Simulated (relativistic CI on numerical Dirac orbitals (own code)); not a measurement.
## What each ingredient does to the levels of Cn³⁴⁺

Base calculation: Dirac-Coulomb-Breit CI, orbitals from a KLI potential per configuration, model QED (radiative potential, 1s self-energy scaled to tabulated hydrogen-like ionisation energies up to Z = 110 and extrapolated), unscaled Slater integrals.

Configurations in the expansion (outside the closed core [Kr] 4d10 4f14): 5s2 5p6 5d10, 5s2 5p6 5d9 5f, 5s2 5p6 5d9 6s, 5s2 5p6 5d9 5g, 5s2 5p5 5d10 5f, 5s2 5p6 5d9 6p, 5s2 5p5 5d10 5g, 5s 5p6 5d10 5f, 5s2 5p6 5d9 6d, 5s2 5p5 5d10 6s, 5s 5p6 5d10 5g, 5s2 5p6 5d9 6f, 5s2 5p6 5d9 7s, 5s2 5p5 5d10 6p, 5s2 5p6 5d9 7p, 5s2 5p6 5d9 6g, 5p6 5d10 5f2, 5p6 5d9 5f3, 5p6 5d9 5f2 6s, 5p6 5d9 5f2 5g, 5p5 5d10 5f3, 5p6 5d9 5f2 6p, 5p5 5d10 5f2 5g. Double excitations out of closed p, d and f shells are left out; levels of such configurations are missing from the list, as are those of other unlisted configurations, and high levels can miss mixing partners. These lack a partner that the ground configuration has and come out too high: 5s2 5p6 5d9 6d, 5s2 5p5 5d10 6s, 5s2 5p6 5d9 6f, 5s2 5p6 5d9 7s, 5s2 5p5 5d10 6p.

Variants: (1) P86 correlation estimate; (2) Breit term removed; (3) one mean potential for all configurations. Shifts of the energy above 5s2 5p6 5d10 1S_0, in cm⁻¹, for the lowest level and the first level of each name with at least 55 % of one term (blank where a level changes its place among those of its configuration and J or its character, or is not in the variant):

| Level | Base | Δ(1) | Δ(2) | Δ(3) |
| --- | --- | --- | --- | --- |
| 5s2 5p6 5d10 1S_0 | 0 | 0 | 0 | 0 |
| 5s2 5p6 5d9 5f 3P°_0 | 1585122 | +1497 | +2305 | -1259 |
| 5s2 5p6 5d9 5f 3P°_1 | 1607285 | +1498 | +2751 | -1261 |
| 5s2 5p6 5d9 5f 3H°_5 | 1633059 | +1498 | +3139 | -1263 |
| 5s2 5p6 5d9 5f 3F°_3 | 1655779 | +1499 | +2864 | -1256 |
| 5s2 5p6 5d9 5f 3H°_6 | 1693050 | +1498 | +5306 | -1303 |
| 5s2 5p6 5d9 5f 3F°_4 | 1726845 | +1497 | +4963 | -1295 |
| 5s2 5p6 5d9 5f 3G°_5 | 1739342 | +1498 | +5019 | -1297 |
| 5s2 5p6 5d9 5f 3D°_1 | 1800995 | +1502 | +5241 | -1306 |
| 5s2 5p6 5d9 6s 3D_3 | 1906500 | +9452 | -3584 | -3317 |
| 5s2 5p6 5d9 6s 1D_2 | 1918580 | +9451 | -3556 | -3283 |
| 5s2 5p6 5d9 5f 3H°_4 | 1922482 | +1498 | +7455 | -1355 |
| 5s2 5p6 5d9 5f 3G°_3 | 1971797 | +1497 | +7221 | -1353 |
| 5s2 5p6 5d9 6s 3D_1 | 2204567 | +9452 | +756 | -3048 |

At this charge energies of transitions that change n are usually good to better than 1 %, and those within a shell (Δn = 0) to a few per cent.

Ionisation energy from the two ground configurations alone: base 1194.4 eV; P86 correlation estimate 1196.58 eV; Breit term removed 1195.08 eV.

LS names give the leading component of a level, which can be under half, so a name can repeat, a term be missing and a line seem to break the LS rules.

Cost: 4 timed runs behind this took 3 to 4.3 s of wall time each, on one thread of Intel Xeon Platinum 8488C (Sapphire Rapids). The hosts were shared with other jobs.
